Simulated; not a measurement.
CH9GeNSi can be A, `NC[SiH2][GeH3]`, or B, `N[SiH2][CH2][GeH3]`.

Computed with an electronic-structure code on PBE0-D4/def2-TZVP structures; ΔE is electronic, products minus reactants. CCSD(T)/CBS is the MP2 limit (def2-TZVPP, def2-QZVPP) plus CCSD(T) − MP2 in def2-TZVPP, frozen cores. Functionals use def2-TZVPP. For Ge outer-core shells are correlated without core-valence functions, which leaves a few kJ/mol of doubt a bond. Scalar relativity is left out up to krypton. Each species was taken in one conformer, which may not be the lowest.

**Question.** Which isomer does CCSD(T)/CBS put lower? Give the gap. (An estimate is asked.)

**Answer.** The program gave: B, by 28.7 kcal/mol.

**Question.** Give E(B) − E(A) in kcal/mol with PBE0-D4, r2SCAN-D4, CCSD(T)/def2-TZVPP, ωB97M-V, CCSD/def2-TZVPP, HF/def2-TZVPP, B2PLYP. (An estimate is asked.)

**Answer.** The calculation gave: PBE0-D4 -25.0, r2SCAN-D4 -27.1, CCSD(T)/def2-TZVPP -28.4, ωB97M-V -28.3, CCSD/def2-TZVPP -28.6, HF/def2-TZVPP -29.9, B2PLYP -28.1. None reverses the order clearly.

Largest T1 diagnostic: 0.011.

From PBE to PBE0 (25 % exact exchange), in def2-TZVPP and without D4, E(B) − E(A) moves by −1.8 kcal/mol.

Wall times of runs on species here (13 atoms): PBE0-D4/def2-TZVPP single point (2 runs), 3.4 to 4.2 s each; CCSD(T)/def2-TZVPP single point (2 runs), 3.9 to 4.7 min each. They ran on 4 threads of Arm Neoverse V1 or Arm Neoverse V2. The hosts were shared with other jobs. The program was a development build.
